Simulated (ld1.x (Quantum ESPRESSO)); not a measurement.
# Hg: TM pseudisation with PBE, scalar-relativistic reference atom.

Hg, norm-conserving Troullier–Martins (Kleinman–Bylander form), made with ld1.x (Quantum ESPRESSO) 7.5 (PBE, scalar-relativistic). Core [Xe] 4f14, reference 5d10 6s2 6p0. Waves: 6s (bound): rc 1.95 bohr; 5d (bound): rc 1.50 bohr; 5f channel at 0.45 Ry: rc 3.25 bohr; 6p (bound, empty): rc 3.45 bohr. Local part: the p channel. Core correction: a·sin(br)/r model core inside 0.85 bohr.

Question: Does the generator finish with these settings?

Answer: Yes, a potential is produced and its reference levels are reproduced.

Question: Estimate the cutoffs (Ry, on a coarse ladder) from which the occupation-weighted sum of valence levels, in a spherical-Bessel basis at the reference potential, stays within 10 and 1 mRy of its value at 400 Ry.

Answer: 50 Ry and 80 Ry.

Question: What does a ghost test show?

Answer: No extra level below or beside the all-electron valence levels (s, d, f, p tested).

Question: Which valence shell sets the plane-wave cutoff?

Answer: 5d: its level needs 50 Ry to come within 1 mRy, against 25 Ry for 6s.

Question: Tests: 5d10 6s1 6p0; 5d10 6s0 6p0; 5d9 6s0 6p0; 5d8 6s0 6p0; 5d9 6s2 6p0; 5d10 6s0 6p1; 5d10 6s1.5 6p0. Which has the largest error in its energy relative to the reference configuration, and how large is it?

Answer: 5d8 6s0 6p0, with -1019 meV (all-electron minus pseudo) on +114.95 eV.

Time and hardware: the calculation behind this took 1.9 s on one thread (processor not recorded).
